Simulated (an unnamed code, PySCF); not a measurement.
C₃H₁₂OSi₂, SMILES CC[SiH2]C[SiH2]O.

The structure is a stationary point at B3LYP-D3(BJ)/def2-SVP. This is a generated structure with no PubChem entry under its InChIKey; it may be hypothetical. Other conformers were not sampled.

Vertical ionisation energy (IE) and electron affinity (EA) in eV. Rows of orbital energies are one-electron estimates. Where ΔSCF, EOM or ADC give a negative EA the extra electron is unbound and the value depends on the basis.

```json
[
 {"level": "−ε(HOMO), −ε(LUMO), PBE0/def2-TZVP (PySCF)", "IE": "8.20", "EA": "-0.21"},
 {"level": "−ε(HOMO), −ε(LUMO), PBE/def2-TZVP (PySCF)", "IE": "6.82", "EA": "0.65"},
 {"level": "ΔSCF, PBE0/def2-SVPD (unnamed code), final states of multiplicity 2 and 2", "IE": "9.95", "EA": "-1.18"},
 {"level": "ΔSCF, PBE/def2-SVPD (unnamed code), final states of multiplicity 2 and 2", "IE": "9.37", "EA": "-0.94"}
]
```

Question: What vertical singlet–triplet gap does ΔSCF give with PBE0/def2-SVPD (unnamed code) and with PBE/def2-SVPD (unnamed code)? (An estimate is asked for; the answer gives what the named calculation found.)

Answer: 6.63 and 6.02 eV (triplet above singlet where positive).
